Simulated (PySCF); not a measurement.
Intended: C₄H₁₀AlCl (SMILES C[CH](C)[Al]([CH3])[Cl]), singlet, at a GFN2-xTB geometry (such geometries of metal compounds can be far from the true shape), CASSCF(4,3)/STO-3G in PySCF.

Input for PySCF:
```python
from pyscf import gto, scf, mcscf
import numpy

mol = gto.Mole()
mol.atom = '''
    Al    0.20510848    0.25014116    0.50469187
    Cl   -0.26214333   -1.17471118    1.88211199
    C     0.66905852    2.08882634    1.12187490
    H     1.74374906    2.28390119    1.05940743
    H     0.38721099    2.22685437    2.17114252
    H     0.18375406    2.88052214    0.54638428
    C     0.21962597   -0.26073890   -1.45827913
    C     0.32234283    0.98940477   -2.34076315
    C    -1.00203501   -1.10870639   -1.84763753
    H     1.10842135   -0.87870512   -1.67332679
    H     0.42037369    0.72086862   -3.39356321
    H    -0.56532330    1.61092876   -2.23128774
    H     1.18786808    1.58719958   -2.05697691
    H    -1.08415986   -1.98244426   -1.19964004
    H    -0.92610442   -1.45463892   -2.87967323
    H    -1.91971716   -0.52894647   -1.75053476
'''
mol.basis = 'sto-3g'
mol.verbose = 4
mol.build()

mf = scf.RHF(mol)
mf.kernel()
mc = mcscf.CASSCF(mf, 3, 4)
mc.fix_spin_(ss=0.0)
mc.max_cycle_macro = 1
mc.kernel()
occ = numpy.linalg.eigvalsh(mc.fcisolver.make_rdm1(mc.ci, mc.ncas, mc.nelecas))[::-1]
ss = mc.fcisolver.spin_square(mc.ci, mc.ncas, mc.nelecas)[0]
print('natural occupations', occ.round(4), ' <S^2>', round(ss, 4))
```

Output, abridged:

```
******** <class 'pyscf.mcscf.mc1step.CASSCF'> ********
CAS (2e+2e, 3o), ncore = 30, nvir = 15
max_cycle_macro = 1
max_cycle_micro = 4
conv_tol = 1e-07
conv_tol_grad = None
orbital rotation max_stepsize = 0.02
orbital rotation threshold for CI restart = 0.01
augmented hessian ah_max_cycle = 30
augmented hessian ah_conv_tol = 1e-12
augmented hessian ah_linear dependence = 1e-14
augmented hessian ah_level shift = 1e-08
augmented hessian ah_start_tol = 2.5
augmented hessian ah_start_cycle = 3
augmented hessian ah_grad_trust_region = 3
kf_trust_region = 3
kf_interval = 4
ci_response_space = 4
ci_grad_trust_region = 3
with_dep4 0
natorb = False
canonicalization = True
sorting_mo_energy = False
ao2mo_level = 2
internal_rotation = False
******** <class 'pyscf.fci.addons.SpinPenaltyFCISolver'> ********
max. cycles = 50
conv_tol = 1e-08
davidson only = True
linear dependence = 1e-12
level shift = 0.001
max iter space = 12
nroots = 1
pspace_size = 400
spin = None
CASCI E = -849.183591298115  S^2 = 0.0000000
Set conv_tol_grad to 0.000316228
macro iter   1 (  7 JK    2 micro), CASSCF E = -849.183645799678  dE = -5.45015630e-05  S^2 = 0.0000000
               |grad[o]|=0.000556  |grad[c]|=0.00113  |ddm|=0.00184  |maxRot[o]|=0.0532
1-step CASSCF not converged,   1 macro (  7 JK   2 micro) steps
CASSCF canonicalization
Density matrix diagonal elements [1.99977092e+00 1.99983068e+00 3.98401805e-04]
CASSCF energy = -849.183645799678
CASCI E = -849.183645799678  E(CI) = -2.89793200369093  S^2 = 0.0000000
natural occupations [2.0000e+00 1.9997e+00 4.0000e-04]  <S^2> 0.0
```

What went wrong, and how is it mended?

max_cycle_macro is too small. The run doesn't converge: `1-step CASSCF not converged,   1 macro (  7 JK   2 micro) steps`. Mend: leave the default.
```diff
 mc.fix_spin_(ss=0.0)
-mc.max_cycle_macro = 1
 mc.kernel()
```
The mended run converges to -849.19862 Eh.
